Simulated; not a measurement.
A set of 12 reactions (redistribution), with CCSD(T)/CBS values in kJ/mol:

```json
{"reaction": "`C[SiH2]BO[SiH3]` + `[NH2][Sn][Cl]` → `C[SiH2]BCl` + `[NH2][Sn][O][SiH3]`", "ΔE": "84.2"}
{"reaction": "`C[N]([GeH3])[SiH2]F` + `C[SiH](O)I` → `O[SiH](I)[SiH2]F` + `C[N](C)[GeH3]`", "ΔE": "177.8"}
{"reaction": "`N[SiH2]OBF` + `B[SiH2][InH2]` → `N[SiH2][InH2]` + `B[SiH2]OBF`", "ΔE": "66.8"}
{"reaction": "`F[SiH2]N[SiH2]Cl` + `C#C[SiH](C)OC` → `CO[SiH2]N[SiH2]F` + `C#C[SiH](C)Cl`", "ΔE": "1.2"}
{"reaction": "`F[SiH](F)N[SiH](Cl)Cl` + `OC(F)[SiH3]` → `OC(F)[SiH](F)F` + `[SiH3]N[SiH](Cl)Cl`", "ΔE": "25.0"}
{"reaction": "`O=C[SiH]([SiH3])Cl` + `BN([SiH3])C=C` → `B[SiH]([SiH3])Cl` + `C=CN([SiH3])C=O`", "ΔE": "95.1"}
{"reaction": "`BC(F)BC` + `CC(F)[SiH2]F` → `CBC(C)F` + `BC(F)[SiH2]F`", "ΔE": "0.3"}
{"reaction": "`C#[C][AlH][NH2]` + `CBBF` → `C#[C][AlH][F]` + `CBBN`", "ΔE": "-90.3"}
{"reaction": "`CC1=CC(C(F)(F)F)=[O+][Ti-]([OH])([F])([F])[O]1` + `C[Se][Ti]([Cl])([Cl])[Cl]` → `C[Se][Ti]([OH])([F])[F]` + `CC1=CC(C(F)(F)F)=[O+][Ti-]([Cl])([Cl])([Cl])[O]1`", "ΔE": "25.1"}
{"reaction": "`S[Si]S` + `S=C[SiH2]Br` → `S[Si]Br` + `S=C[SiH2]S`", "ΔE": "3.8"}
{"reaction": "`[GeH3][SiH2][SiH2][SiH2][GeH3]` + `C#C[SiH3]` → `C#[C][GeH3]` + `[SiH3][SiH2][SiH2][SiH2][GeH3]`", "ΔE": "35.1"}
{"reaction": "`N[SiH2]CBS` + `BOCN` → `BOCBS` + `NC[SiH2]N`", "ΔE": "72.7"}
```

Gas-phase electronic energies from the program, PBE0-D4/def2-TZVP geometries. CBS: MP2 limit from def2 TZ/QZ plus the TZ coupled-cluster correction, frozen cores. This one scheme is used for every species. DFT in def2-TZVPP. B3LYP here is the variant with VWN-RPA as its local correlation; programs differ in this. def2 core potentials past Kr. For Br, Ge, I, In, Se, Sn, Ti outer-core shells are correlated without core-valence functions, which leaves a few kJ/mol of doubt a bond. Scalar relativity is left out up to krypton. One conformer a species, not always the lowest.

Task: Give the mean, mean absolute and largest difference (level minus CCSD(T)/CBS, kJ/mol) for: PBE-D4, r2SCAN-D4, ωB97X-V, ωB97M-V, PBE, PBE0, B3LYP, HF/def2-TZVPP, MP2/def2-TZVPP, SCS-MP2/def2-TZVPP, CCSD(T)/def2-TZVPP, HF/def2-QZVPP, SCS-MP2/def2-QZVPP, HF/CBS(def2). (An estimate is asked.)

Result: Computed: 
```json
{"level": "PBE-D4", "mean": "-3.3", "mean absolute": "6.4", "largest": "-23.5"}
{"level": "r2SCAN-D4", "mean": "-0.9", "mean absolute": "4.3", "largest": "-15.5"}
{"level": "ωB97X-V", "mean": "-3.4", "mean absolute": "4.7", "largest": "-16.1"}
{"level": "ωB97M-V", "mean": "0.1", "mean absolute": "2.3", "largest": "-7.9"}
{"level": "PBE", "mean": "-3.6", "mean absolute": "6.5", "largest": "-24.1"}
{"level": "PBE0", "mean": "-2.9", "mean absolute": "5.0", "largest": "-15.7"}
{"level": "B3LYP", "mean": "-2.8", "mean absolute": "5.6", "largest": "13.0"}
{"level": "HF/def2-TZVPP", "mean": "-4.6", "mean absolute": "10.0", "largest": "-60.2"}
{"level": "MP2/def2-TZVPP", "mean": "2.5", "mean absolute": "3.5", "largest": "11.3"}
{"level": "SCS-MP2/def2-TZVPP", "mean": "0.6", "mean absolute": "2.8", "largest": "10.0"}
{"level": "CCSD(T)/def2-TZVPP", "mean": "-0.5", "mean absolute": "1.1", "largest": "-4.0"}
{"level": "HF/def2-QZVPP", "mean": "-4.4", "mean absolute": "9.9", "largest": "-60.4"}
{"level": "SCS-MP2/def2-QZVPP", "mean": "0.9", "mean absolute": "2.6", "largest": "10.7"}
{"level": "HF/CBS(def2)", "mean": "-4.4", "mean absolute": "9.9", "largest": "-60.4"}
```

The largest T1 diagnostic in the set is 0.025, for `C[Se][Ti]([Cl])([Cl])[Cl]` (customary mark 0.02).

CCSD(T)/CBS is a level of theory with its own doubt, and the functionals carry their triple-zeta basis error, so these figures describe this set and don't rank the functionals.

Wall-clock times of runs on species here (4 to 19 atoms): PBE-D4/def2-TZVPP single point (48 runs), 0.85 to 17 s each on 2 to 11 threads, plus one NVIDIA H100 GPU for 11 of the runs; r2SCAN-D4/def2-TZVPP single point (48 runs), 1.5 to 17 s each on 2 to 11 threads, plus one NVIDIA H100 GPU for 11 of the runs; B97M-V/def2-TZVPP single point (32 runs), 2.4 to 25 s each on 2 to 11 threads, plus one NVIDIA H100 GPU for 8 of the runs; MP2/def2-QZVPP single point (46 runs), 3.2 to 39 s each on 2 to 11 threads, plus one NVIDIA H100 GPU for 10 of the runs; CCSD(T)/def2-TZVPP single point (48 runs), 4.5 s to 7.1 min each on 2 to 11 threads, plus one NVIDIA H100 GPU for 11 of the runs; CCSD(T)/def2-QZVPP single point (2 runs), 5.1 to 11 min each on 2 to 3 threads, plus one NVIDIA H100 GPU for one of the runs. They ran on various AMD EPYC, Arm Neoverse and Intel Xeon processors (where recorded). Some hosts and some GPUs were shared, so the times are rough. The program was a development build.
